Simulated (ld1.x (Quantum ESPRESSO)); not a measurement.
# Building the PAW potential for bromine (PW91, fully relativistic).

- Element: Br (Z = 35)
- Generator: ld1.x (Quantum ESPRESSO) 7.5
- Type: PAW
- Functional: PW91
- Relativity: fully relativistic
- Frozen core: [Ar] 3d10
- Valence charge: 7
- Reference configuration: 4s1.5 4p5.5
- Partial waves: 4s (bound): rcut 1.10, rcutus 1.20 bohr; 4s channel at -0.35 Ry: rcut 1.10, rcutus 1.20 bohr; 4p (bound): rcut 1.70, rcutus 1.95 bohr; 4p channel at 1.75 Ry: rcut 1.70, rcutus 1.95 bohr; 4d channel at 0.35 Ry: rcut 1.30, rcutus 1.45 bohr; 4d channel at 0.95 Ry: rcut 1.30, rcutus 1.45 bohr
- Local potential: all-electron potential smoothed inside 0.95 bohr (lloc = -1)
- Core correction: a·sin(br)/r model core, default radius (ld1.x builds one for every PAW set, though the input has nlcc=.false.)
- Augmentation charge: GAUSS, radius 0.80 bohr

Open shells are filled in proportion to 2j + 1 (rel_dist='average').

Problem. Does the generator finish with these settings?

Solution. No. ld1.x (Quantum ESPRESSO) 7.5 stopped with "new_paw_hamiltonian: negative rho": the spherical valence density built from the smooth waves and the augmentation charge turned negative at some radius.

Run time: the calculation behind this lasted 0.19 s of wall time on one thread (processor not recorded).
